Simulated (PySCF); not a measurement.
The numbers below are computed, except where a source is named.
## SiGeH4ClO

SiGeH4ClO is a small molecule (built as: Ge site whose three back bonds go to OSiH3, Cl, H), neutral, doublet. The structure, one conformer, was relaxed in the gas phase by PBE0-D3(BJ)/def2-SVP. No frequency run checks that it is a minimum.

SMILES: [SiH3][O][GeH][Cl]

```xyz
8

Ge    1.549   -0.916    0.537
O    -0.081   -0.701   -0.115
Si   -1.290    0.451   -0.064
Cl    2.679    0.879    0.046
H     2.158   -2.102   -0.269
H    -2.267    0.108    1.012
H    -0.719    1.804    0.208
H    -1.984    0.448   -1.383
```
(Å; atoms numbered from 1)

EPR values by unrestricted B3LYP, IGLO-III on Cl O Si, def2-TZVP-core on Ge, pcH-1 on H (-core: s and p functions uncontracted, three tight s functions added).

Predict g and the largest hyperfine couplings. Where does the spin sit?

g = 1.9976, 2.0022, 2.0098. The spin sits on Ge1 (64 %, bonded to 1 Cl + 1 O + 1 H) by Mulliken populations.
| atom | isotope | isotropic (MHz) | dipolar, principal values (MHz) |
| --- | --- | --- | --- |
| Ge1 | 73Ge | -355.2 | -49.4, 23.9, 25.5 |
| H5 | 1H | 307.9 | -3.5, -0.5, 4.0 |
| Cl4 | 35Cl | 21.7 | -26.2, -23.4, 49.6 |
| O2 | 17O | -23.0 | -38.1, 18.9, 19.2 |
| H8 | 1H | 9.6 | -1.2, -0.8, 1.9 |
| Si3 | 29Si | 5.0 | -0.5, 0.2, 0.3 |

How do the isotropic couplings move with BHandHLYP?

Ge1 -355.2 to -375.7 MHz, H5 307.9 to 303.0 MHz, Cl4 21.7 to 24.5 MHz, O2 -23.0 to -28.5 MHz.

Hyperfine couplings lack scalar relativity, which matters from Cu on.

The 2 runs behind this took 110 s in all, one thread each of AMD EPYC 9B45 on a shared host, launched as `OMP_NUM_THREADS=1 python cluster_run.py task.json out`.
